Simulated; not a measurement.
The actinium ion Ac56+, configuration [Ar] 3d10 4s2 4p3. All-electron calculation, non-relativistic Kohn-Sham, LB94 model potential, spin-polarised, spherical densities, point nucleus; open shells are filled with parallel spins first (spin-orbit coupling, left out, can overturn this in heavy ions); relativity is left out, which matters for an element this heavy. Program: a radial shooting solver on a logarithmic mesh with Libxc functionals.

Radial electron density D(r) = 4 pi r^2 rho(r):

r (bohr),D(r) (e/bohr),spin D(r)
0.001029,5.645,-0.0000564
0.001298,8.559,-0.0000289
0.00165,12.99,0.000105
0.002097,19.39,0.000534
0.002666,28.33,0.00173
0.003389,40.26,0.00483
0.004309,55.30,0.0125
0.005434,72.12,0.0296
0.006908,90.06,0.0690
0.008781,105.3,0.154
0.01116,114.2,0.323
0.01419,114.6,0.636
0.01804,109.0,1.15
0.02293,106.3,1.84
0.02892,115.8,2.47
0.03677,138.6,2.64
0.04674,158.5,1.82
0.05942,155.2,0.399
0.07554,134.0,0.260
0.09603,127.0,2.88
0.1211,140.5,5.34
0.154,131.9,3.01
0.1957,81.72,-0.0132
0.2488,39.60,5.81
0.3163,27.56,13.0
0.4021,16.34,9.33
0.5071,4.543,2.68
0.6446,0.4270,0.257
0.8195,0.01119,0.00693

D(r) has 3 maxima, at r = 0.0127, 0.0510, 0.131 bohr, and minima at 0.0219, 0.0901 bohr, inside which lie 1.93, 11.41 electrons.

Time and hardware: the run behind this took 0.14 s (wall time) on one thread (processor not recorded).
